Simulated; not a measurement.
Born–Oppenheimer molecular dynamics of C₂H₂SSi (6 atoms, charge 0, multiplicity 1). It starts from a relaxed structure.

The calculation used RKS PBE-D4/def2-SVP.

```
ensemble        : NVT, Nosé–Hoover chain
time step       : 0.25 fs
steps asked     : 150
set temperature : 300 K
thermostat      : time constant 50 fs, chain length 3
seed            : 941534
```

First frame:

```xyz
6
Properties=species:S:1:pos:R:3
C 0.114 0.147 -0.694
C 0.502 -1.079 -0.429
S 0.077 -0.526 1.261
Si -1.244 1.175 0.128
H 0.856 -2.046 -0.798
H -0.305 2.329 0.532
```

What does the run give?

The run went to its last step.

```json
{
 "steps done": "150",
 "time covered": "37.5 fs",
 "mean temperature over the second half": "162 K",
 "spread of the potential energy over the second half": "3.4 meV per atom",
 "mean potential energy of the second half above the start": "13.8 meV per atom"
}
```

The conserved energy stayed within 0.045 meV per atom of its start (net change 0.033 meV per atom), so the integration is sound. The mean temperature of the second half is 46 % below the set value. A run of 0.037 ps of so small a system gives no equilibrium averages.

What happens to the structure?

The same pairs are bonded in the first frame and the last. Pairs count as bonded within 1.25 times the sum of covalent radii (0.12 Å more for H–H). Another seed would give other details.

How do temperature and energy run in time?


| time (fs) | T (K) | potential energy less start (eV) | conserved less start (meV/atom) |
| --- | --- | --- | --- |
| 0.0 | 300 | 0.000 | 0.00 |
| 1.8 | 230 | 0.036 | 0.03 |
| 3.5 | 221 | 0.041 | 0.02 |
| 5.2 | 232 | 0.036 | 0.01 |
| 7.0 | 154 | 0.076 | 0.04 |
| 8.8 | 160 | 0.073 | 0.02 |
| 10.5 | 176 | 0.065 | 0.00 |
| 12.2 | 91 | 0.110 | 0.04 |
| 14.0 | 119 | 0.095 | 0.02 |
| 15.8 | 149 | 0.081 | 0.01 |
| 17.5 | 107 | 0.103 | 0.04 |
| 19.2 | 156 | 0.078 | 0.02 |
| 21.0 | 201 | 0.056 | 0.00 |
| 22.8 | 143 | 0.088 | 0.04 |
| 24.5 | 195 | 0.062 | 0.01 |
| 26.2 | 202 | 0.060 | 0.01 |
| 28.0 | 143 | 0.092 | 0.04 |
| 29.8 | 182 | 0.073 | 0.02 |
| 31.5 | 188 | 0.072 | 0.01 |
| 33.2 | 103 | 0.118 | 0.04 |
| 35.0 | 141 | 0.100 | 0.01 |
| 36.8 | 123 | 0.111 | 0.02 |

The run took 4.4 min on 1 thread of Arm Neoverse V2 (shared host), peak memory 0.12 GiB.
